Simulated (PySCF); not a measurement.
PySCF job for B(H)(Me)2(SH2) (C2H9BS), SMILES CBC.S (of its parts, which are bonded in the computed structure), neutral, multiplicity 1, PBE/def2-TZVP. Geometry: PBE-D3(BJ)/def2-SVP. The structure was generated by enumeration; whether it is a known compound was not checked.

```python
import numpy as np
from pyscf import gto, scf, dft, lo
from pyscf.data import radii
from pyscf.prop.polarizability import rks as pol

mol = gto.M(
    atom='''
    B     0.66808103    0.35682266   -0.20901338
    H     1.65306828   -0.31922223   -0.52875104
    C     0.80015845    1.10310944    1.21271837
    H     1.52809399    1.93438452    1.08334522
    H     1.19482037    0.47345511    2.03784575
    H    -0.14558959    1.57498971    1.56094370
    C    -0.04108090    1.15825860   -1.40748787
    H     0.61731490    2.00856261   -1.69373524
    H    -1.01821253    1.60811417   -1.12116190
    H    -0.19625702    0.56380349   -2.33363634
    S    -0.55490683   -1.29614074    0.23995950
    H    -1.78731243   -0.71821827    0.38345504
    H    -0.86228699   -1.73993874   -1.01397334
    ''',
    basis='def2-TZVP',
    charge=0,
    spin=0,
    max_memory=1600,
    verbose=4,
)
mf = dft.RKS(mol, xc='pbe').density_fit(auxbasis='def2-universal-jkfit')
mf.grids.level = 3
mf.conv_tol = 1e-10
mf.max_cycle = 100
mf.kernel()
mf.analyze()

# [left out here: the lines that compute and print the populations, bond orders and multipoles]
```

Output:

```
PySCF version 2.14.0

[INPUT] verbose = 4
[INPUT] num. atoms = 13
[INPUT] num. electrons = 42
[INPUT] charge = 0
[INPUT] spin (= nelec alpha-beta = 2S) = 0
[INPUT] symmetry False subgroup None
[INPUT] Mole.unit = angstrom
[INPUT] Symbol           X                Y                Z      unit          X                Y                Z       unit  Magmom
[INPUT]  1 B      0.668081030000   0.356822660000  -0.209013380000 AA    1.262490175717   0.674297102439  -0.394978044570 Bohr   0.0
[INPUT]  2 H      1.653068280000  -0.319222230000  -0.528751040000 AA    3.123846314406  -0.603242587573  -0.999194653679 Bohr   0.0
[INPUT]  3 C      0.800158450000   1.103109440000   1.212718370000 AA    1.512080326756   2.084574727022   2.291705585529 Bohr   0.0
[INPUT]  4 H      1.528093990000   1.934384520000   1.083345220000 AA    2.887679133694   3.655456962398   2.047225764157 Bohr   0.0
[INPUT]  5 H      1.194820370000   0.473455110000   2.037845750000 AA    2.257883267351   0.894700490176   3.850970351609 Bohr   0.0
[INPUT]  6 H     -0.145589590000   1.574989710000   1.560943700000 AA   -0.275124451688   2.976299200908   2.949756088865 Bohr   0.0
[INPUT]  7 C     -0.041080900000   1.158258600000  -1.407487870000 AA   -0.077631649951   2.188791535422  -2.659766597947 Bohr   0.0
[INPUT]  8 H      0.617314900000   2.008562610000  -1.693735240000 AA    1.166556093613   3.795633236942  -3.200695731124 Bohr   0.0
[INPUT]  9 H     -1.018212530000   1.608114170000  -1.121161900000 AA   -1.924142818300   3.038895358332  -2.118688932297 Bohr   0.0
[INPUT] 10 H     -0.196257020000   0.563803490000  -2.333636340000 AA   -0.370872017823   1.065434184174  -4.409933556932 Bohr   0.0
[INPUT] 11 S     -0.554906830000  -1.296140740000   0.239959500000 AA   -1.048621933351  -2.449351017491   0.453457735988 Bohr   0.0
[INPUT] 12 H     -1.787312430000  -0.718218270000   0.383455040000 AA   -3.377530991731  -1.357235827959   0.724625006684 Bohr   0.0
[...]
MO #139 energy= 2.54380837857198   occ= 0
MO #140 energy= 2.54831523005389   occ= 0
MO #141 energy= 2.56411818637847   occ= 0
MO #142 energy= 2.60615923411623   occ= 0
MO #143 energy= 2.73494385211431   occ= 0
MO #144 energy= 2.75788692628275   occ= 0
MO #145 energy= 2.79557098972127   occ= 0
MO #146 energy= 2.83598668812183   occ= 0
MO #147 energy= 2.87597562720948   occ= 0
MO #148 energy= 2.89208000993126   occ= 0
MO #149 energy= 2.93382463386882   occ= 0
MO #150 energy= 2.95973072519634   occ= 0
MO #151 energy= 2.9805709129617    occ= 0
MO #152 energy= 3.01243172617802   occ= 0
MO #153 energy= 3.13411792687544   occ= 0
MO #154 energy= 3.15117674944342   occ= 0
MO #155 energy= 3.16769435740395   occ= 0
MO #156 energy= 3.17859450798945   occ= 0
MO #157 energy= 3.22916313431342   occ= 0
MO #158 energy= 3.25312206824164   occ= 0
MO #159 energy= 3.29910325164223   occ= 0
MO #160 energy= 3.43224999712639   occ= 0
MO #161 energy= 3.45962774354357   occ= 0
MO #162 energy= 3.46390200903382   occ= 0
MO #163 energy= 3.50577127066063   occ= 0
MO #164 energy= 3.51939969550275   occ= 0
MO #165 energy= 3.60608367831751   occ= 0
MO #166 energy= 3.66518524096678   occ= 0
MO #167 energy= 3.66965365557029   occ= 0
MO #168 energy= 3.71490617698404   occ= 0
MO #169 energy= 3.73746112334331   occ= 0
MO #170 energy= 3.77151936652321   occ= 0
MO #171 energy= 3.78757068744885   occ= 0
MO #172 energy= 4.20235132163168   occ= 0
MO #173 energy= 4.22521715369843   occ= 0
MO #174 energy= 4.25292463579337   occ= 0
MO #175 energy= 4.26112826114776   occ= 0
MO #176 energy= 4.3101749935507    occ= 0
MO #177 energy= 4.31824015464569   occ= 0
MO #178 energy= 8.75757101603743   occ= 0
MO #179 energy= 8.77203579145983   occ= 0
MO #180 energy= 9.14271569369729   occ= 0
MO #181 energy= 14.6652009982273   occ= 0
MO #182 energy= 18.7766439630713   occ= 0
MO #183 energy= 22.0553898789314   occ= 0
MO #184 energy= 22.0796914751375   occ= 0
 ** Mulliken pop on meta-lowdin orthogonal AOs  **
 ** Mulliken pop  **
pop of  0 B 1s            1.99960
pop of  0 B 2s            0.85235
pop of  0 B 3s            0.00192
pop of  0 B 4s            0.00012
pop of  0 B 5s            0.00016
pop of  0 B 2px           0.75841
pop of  0 B 2py           0.67494
pop of  0 B 2pz           0.83275
pop of  0 B 3px           0.00256
pop of  0 B 3py           0.00356
pop of  0 B 3pz           0.00366
pop of  0 B 4px           0.00023
pop of  0 B 4py           0.00045
pop of  0 B 4pz           0.00028
pop of  0 B 3dxy          0.00180
pop of  0 B 3dyz          0.00051
pop of  0 B 3dz^2         0.00139
pop of  0 B 3dxz          0.00091
pop of  0 B 3dx2-y2       0.00038
pop of  0 B 4dxy          0.00025
pop of  0 B 4dyz          0.00028
pop of  0 B 4dz^2         0.00024
pop of  0 B 4dxz          0.00022
pop of  0 B 4dx2-y2       0.00046
pop of  0 B 4f-3          0.00025
pop of  0 B 4f-2          0.00034
pop of  0 B 4f-1          0.00050
pop of  0 B 4f+0          0.00015
pop of  0 B 4f+1          0.00009
pop of  0 B 4f+2          0.00012
pop of  0 B 4f+3          0.00013
pop of  1 H 1s            1.01279
pop of  1 H 2s            0.00215
pop of  1 H 3s            0.00078
pop of  1 H 2px           0.00050
pop of  1 H 2py           0.00014
pop of  1 H 2pz           0.00008
pop of  2 C 1s            1.99985
pop of  2 C 2s            1.04643
pop of  2 C 3s            0.00173
pop of  2 C 4s            0.00098
pop of  2 C 5s            0.00004
pop of  2 C 2px           1.10638
pop of  2 C 2py           1.12790
pop of  2 C 2pz           1.15156
pop of  2 C 3px           0.00152
pop of  2 C 3py           0.00163
pop of  2 C 3pz           0.00097
pop of  2 C 4px           0.00033
pop of  2 C 4py           0.00049
pop of  2 C 4pz           0.00052
pop of  2 C 3dxy          0.00074
pop of  2 C 3dyz          0.00050
pop of  2 C 3dz^2         0.00034
pop of  2 C 3dxz          0.00028
pop of  2 C 3dx2-y2       0.00024
pop of  2 C 4dxy          0.00028
pop of  2 C 4dyz          0.00019
pop of  2 C 4dz^2         0.00027
pop of  2 C 4dxz          0.00021
pop of  2 C 4dx2-y2       0.00002
pop of  2 C 4f-3          0.00031
pop of  2 C 4f-2          0.00044
pop of  2 C 4f-1          0.00070
pop of  2 C 4f+0          0.00009
pop of  2 C 4f+1          0.00004
pop of  2 C 4f+2          0.00004
pop of  2 C 4f+3          0.00022
pop of  3 H 1s            0.86828
pop of  3 H 2s            0.00341
pop of  3 H 3s            0.00211
pop of  3 H 2px           0.00025
pop of  3 H 2py           0.00031
pop of  3 H 2pz           0.00012
pop of  4 H 1s            0.88873
pop of  4 H 2s            0.00334
pop of  4 H 3s            0.00202
pop of  4 H 2px           0.00015
pop of  4 H 2py           0.00023
pop of  4 H 2pz           0.00034
pop of  5 H 1s            0.89852
pop of  5 H 2s            0.00333
pop of  5 H 3s            0.00203
pop of  5 H 2px           0.00037
pop of  5 H 2py           0.00021
pop of  5 H 2pz           0.00014
pop of  6 C 1s            1.99985
pop of  6 C 2s            1.04786
pop of  6 C 3s            0.00172
pop of  6 C 4s            0.00105
pop of  6 C 5s            0.00005
pop of  6 C 2px           1.11213
pop of  6 C 2py           1.12958
pop of  6 C 2pz           1.14114
pop of  6 C 3px           0.00097
pop of  6 C 3py           0.00119
pop of  6 C 3pz           0.00137
pop of  6 C 4px           0.00030
pop of  6 C 4py           0.00048
pop of  6 C 4pz           0.00056
pop of  6 C 3dxy          0.00065
pop of  6 C 3dyz          0.00057
pop of  6 C 3dz^2         0.00037
pop of  6 C 3dxz          0.00024
pop of  6 C 3dx2-y2       0.00029
pop of  6 C 4dxy          0.00029
pop of  6 C 4dyz          0.00015
pop of  6 C 4dz^2         0.00033
pop of  6 C 4dxz          0.00010
pop of  6 C 4dx2-y2       0.00006
pop of  6 C 4f-3          0.00024
pop of  6 C 4f-2          0.00053
pop of  6 C 4f-1          0.00067
pop of  6 C 4f+0          0.00005
pop of  6 C 4f+1          0.00003
pop of  6 C 4f+2          0.00016
pop of  6 C 4f+3          0.00020
pop of  7 H 1s            0.87064
pop of  7 H 2s            0.00339
pop of  7 H 3s            0.00211
pop of  7 H 2px           0.00023
pop of  7 H 2py           0.00033
pop of  7 H 2pz           0.00013
pop of  8 H 1s            0.89858
pop of  8 H 2s            0.00338
pop of  8 H 3s            0.00203
pop of  8 H 2px           0.00039
pop of  8 H 2py           0.00020
pop of  8 H 2pz           0.00012
pop of  9 H 1s            0.89507
pop of  9 H 2s            0.00317
pop of  9 H 3s            0.00195
pop of  9 H 2px           0.00007
pop of  9 H 2py           0.00020
pop of  9 H 2pz           0.00045
pop of  10 S 1s           1.99999
pop of  10 S 2s           1.99961
pop of  10 S 3s           1.66164
pop of  10 S 4s           0.00179
pop of  10 S 5s           0.00020
pop of  10 S 2px          1.99982
pop of  10 S 2py          1.99985
pop of  10 S 2pz          1.99983
pop of  10 S 3px          1.24702
pop of  10 S 3py          1.53632
pop of  10 S 3pz          1.33148
pop of  10 S 4px          0.00844
pop of  10 S 4py          0.00452
pop of  10 S 4pz          0.00727
pop of  10 S 5px          0.00034
pop of  10 S 5py          0.00033
pop of  10 S 5pz          0.00039
pop of  10 S 6px          0.00020
pop of  10 S 6py          0.00011
pop of  10 S 6pz          0.00017
pop of  10 S 3dxy         0.00591
pop of  10 S 3dyz         0.00518
pop of  10 S 3dz^2        0.00906
pop of  10 S 3dxz         0.00473
pop of  10 S 3dx2-y2      0.00763
pop of  10 S 4dxy         0.00027
pop of  10 S 4dyz         0.00036
pop of  10 S 4dz^2        0.00047
pop of  10 S 4dxz         0.00024
pop of  10 S 4dx2-y2      0.00036
pop of  10 S 4f-3         0.00034
pop of  10 S 4f-2         0.00017
pop of  10 S 4f-1         0.00052
pop of  10 S 4f+0         0.00015
pop of  10 S 4f+1         0.00006
pop of  10 S 4f+2         0.00012
pop of  10 S 4f+3         0.00015
pop of  11 H 1s           0.87203
pop of  11 H 2s           0.00790
pop of  11 H 3s           0.00183
pop of  11 H 2px          0.00329
pop of  11 H 2py          0.00145
pop of  11 H 2pz          0.00037
pop of  12 H 1s           0.86314
pop of  12 H 2s           0.00787
pop of  12 H 3s           0.00176
pop of  12 H 2px          0.00051
pop of  12 H 2py          0.00085
pop of  12 H 2pz          0.00375
 [note: PySCF takes these on meta-Lowdin orbitals]
 ** Mulliken atomic charges  **
charge of    0B =     -0.13902
charge of    1H =     -0.01643
charge of    2C =     -0.44525
charge of    3H =      0.12553
charge of    4H =      0.10519
charge of    5H =      0.09540
charge of    6C =     -0.44318
charge of    7H =      0.12317
charge of    8H =      0.09529
charge of    9H =      0.09910
charge of   10S =      0.16496
charge of   11H =      0.11312
charge of   12H =      0.12212
Dipole moment(X, Y, Z, Debye): -2.44109, -1.79325, -0.12641
Mulliken charges [-0.0794 -0.008  -0.4294  0.1237  0.1118  0.099  -0.4143  0.1215  0.0969
  0.0985 -0.0715  0.1713  0.1798] spin [0. 0. 0. 0. 0. 0. 0. 0. 0. 0. 0. 0. 0.]
lowdin charges [-0.9545  0.076  -0.3255  0.1498  0.1311  0.1275 -0.3269  0.1483  0.1276
  0.1276  0.5678  0.0732  0.078 ] spin [0. 0. 0. 0. 0. 0. 0. 0. 0. 0. 0. 0. 0.]
meta_lowdin charges [-0.139  -0.0164 -0.4452  0.1255  0.1052  0.0954 -0.4432  0.1232  0.0953
  0.0991  0.165   0.1131  0.1221] spin [0. 0. 0. 0. 0. 0. 0. 0. 0. 0. 0. 0. 0.]
IAO charges [-0.1018 -0.0153 -0.5572  0.154   0.1333  0.123  -0.5547  0.1519  0.1229
  0.1268  0.1906  0.1085  0.118 ] spin [0. 0. 0. 0. 0. 0. 0. 0. 0. 0. 0. 0. 0.]
bond order B1-H2: Mayer 0.940, Wiberg (Lowdin) 0.831
bond order B1-C3: Mayer 1.002, Wiberg (Lowdin) 1.308
bond order B1-H4: Mayer 0.016, Wiberg (Lowdin) 0.121
bond order C3-H4: Mayer 0.946, Wiberg (Lowdin) 0.855
bond order B1-H5: Mayer 0.008, Wiberg (Lowdin) 0.106
bond order C3-H5: Mayer 0.957, Wiberg (Lowdin) 0.882
bond order B1-H6: Mayer 0.020, Wiberg (Lowdin) 0.108
bond order C3-H6: Mayer 0.944, Wiberg (Lowdin) 0.880
bond order B1-C7: Mayer 1.032, Wiberg (Lowdin) 1.317
bond order C3-C7: Mayer -0.038, Wiberg (Lowdin) 0.118
bond order B1-H8: Mayer 0.017, Wiberg (Lowdin) 0.121
bond order C7-H8: Mayer 0.943, Wiberg (Lowdin) 0.856
bond order B1-H9: Mayer 0.018, Wiberg (Lowdin) 0.110
bond order C7-H9: Mayer 0.941, Wiberg (Lowdin) 0.878
bond order B1-H10: Mayer 0.007, Wiberg (Lowdin) 0.108
bond order C7-H10: Mayer 0.955, Wiberg (Lowdin) 0.882
bond order B1-S11: Mayer 0.598, Wiberg (Lowdin) 1.096
bond order C3-S11: Mayer 0.003, Wiberg (Lowdin) 0.110
bond order C7-S11: Mayer -0.001, Wiberg (Lowdin) 0.103
bond order S11-H12: Mayer 0.941, Wiberg (Lowdin) 0.996
bond order S11-H13: Mayer 0.946, Wiberg (Lowdin) 0.998
dipole / D [-2.4411 -1.7932 -0.1264] traceless quadrupole (Buckingham) / D A [[ 1.4205  2.6846  0.033 ]
 [ 2.6846  0.5701  2.7188]
 [ 0.033   2.7188 -1.9906]]
ESP charges [ 0.819  -0.262  -0.6817  0.1171  0.1309  0.1325 -0.9182  0.1928  0.1626
  0.1595 -0.2154  0.177   0.1859]
Isotropic polarizability 67.4407767305
Polarizability anisotropy 6.93398622022
 [note: in bohr^3; PySCF takes this anisotropy from the diagonal elements only. The tensor has a large off-diagonal element in these axes (xy = 8.08), so the true, rotation-invariant anisotropy is much larger]
```

The run converged.
